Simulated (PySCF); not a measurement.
Compound: C6H4ClF.
Atom-mapped SMILES: `[F:1][c:2]1[cH:3][cH:4][cH:5][cH:6][c:7]1[Cl:8]` (hydrogens: H9 on C3; H10 on C4; H11 on C5; H12 on C6)

The same species was optimised twice, with GFN2-xTB and with PBE0-D3(BJ)/def2-SVP (PySCF), and the same property calculations (PySCF, gas phase) were run on both structures.

```csv
coordinate,GFN2-xTB,PBE0-D3(BJ)/def2-SVP,change
F1–C2 (Å),1.344,1.325,-0.019
C3–C4 (Å),1.384,1.393,+0.009
C4–C5 (Å),1.385,1.394,+0.009
C5–C6 (Å),1.384,1.393,+0.009
C6–C7 (Å),1.387,1.394,+0.007
C2–C7 (Å),1.390,1.397,+0.007
C2–C3 (Å),1.383,1.389,+0.006
C7–Cl8 (Å),1.726,1.724,-0.002
C2–C7–Cl8 (°),120.3,119.4,-0.9
F1–C2–C3 (°),119.0,119.7,+0.7
C3–C2–C7 (°),121.1,120.6,-0.5
C2–C7–C6 (°),119.0,119.5,+0.5
C6–C7–Cl8 (°),120.6,121.1,+0.5
C4–C5–C6 (°),120.4,120.1,-0.3
C2–C3–C4 (°),119.3,119.6,+0.3
F1–C2–C7 (°),119.9,119.7,-0.2
```

Rotational constants: A = 2920, B = 1558, C = 1016 MHz (GFN2-xTB) against A = 2927, B = 1552, C = 1014 MHz (PBE0-D3(BJ)/def2-SVP). Point groups within 0.08 Å: Cs and Cs.

On the GFN2-xTB structure: HOMO (eV) -7.36 [PBE0/pcSseg-1]; LUMO (eV) -0.83 [PBE0/pcSseg-1]; dipole (D) 2.62 [PBE0/pcSseg-1]; GIAO shielding of F1 (ppm) 287.3 [PBE0/pcSseg-1]; GIAO shielding of C2 (ppm) 18.2 [PBE0/pcSseg-1]; GIAO shielding of C3 (ppm) 64.1 [PBE0/pcSseg-1]; GIAO shielding of C4 (ppm) 53.5 [PBE0/pcSseg-1]; GIAO shielding of C5 (ppm) 57.3 [PBE0/pcSseg-1]; GIAO shielding of C6 (ppm) 49.5 [PBE0/pcSseg-1]; GIAO shielding of C7 (ppm) 53.7 [PBE0/pcSseg-1]; GIAO shielding of Cl8 (ppm) 757.5 [PBE0/pcSseg-1].

Q: What do these properties become on the PBE0-D3(BJ)/def2-SVP structure?

A: 
```csv
property,level,on GFN2-xTB,on PBE0-D3(BJ)/def2-SVP,change
HOMO (eV),PBE0/pcSseg-1,-7.36,-7.30,+0.06
LUMO (eV),PBE0/pcSseg-1,-0.83,-0.85,-0.02
dipole (D),PBE0/pcSseg-1,2.62,2.50,-0.12
"energy, GFN2-xTB geometry as zero (kcal/mol)",PBE0/pcSseg-1,0.0,-0.1,-0.1
GIAO shielding of F1 (ppm),PBE0/pcSseg-1,287.3,289.7,+2.4
GIAO shielding of C2 (ppm),PBE0/pcSseg-1,18.2,18.3,+0.1
GIAO shielding of C3 (ppm),PBE0/pcSseg-1,64.1,62.7,-1.4
GIAO shielding of C4 (ppm),PBE0/pcSseg-1,53.5,51.4,-2.1
GIAO shielding of C5 (ppm),PBE0/pcSseg-1,57.3,55.3,-2.0
GIAO shielding of C6 (ppm),PBE0/pcSseg-1,49.5,47.5,-2.0
GIAO shielding of C7 (ppm),PBE0/pcSseg-1,53.7,52.4,-1.3
GIAO shielding of Cl8 (ppm),PBE0/pcSseg-1,757.5,760.1,+2.6
```

The heavy atoms differ by 0.011 Å rms after alignment. Among bonds between heavy atoms F1–C2 changes most (-0.019 Å). Changes are differences of the printed values. Neither structure is proved a minimum here.

Wall times with 12 atoms in the input: PBE0/pcSseg-1 NMR shielding (2 runs), 20 to 21 s each; PBE0-D3(BJ)/def2-SVP geometry optimisation, 66 s. They ran on one thread of Intel Xeon at 2.3 GHz. Each time covers all that its run computed. The hosts were shared, so the times are rough.
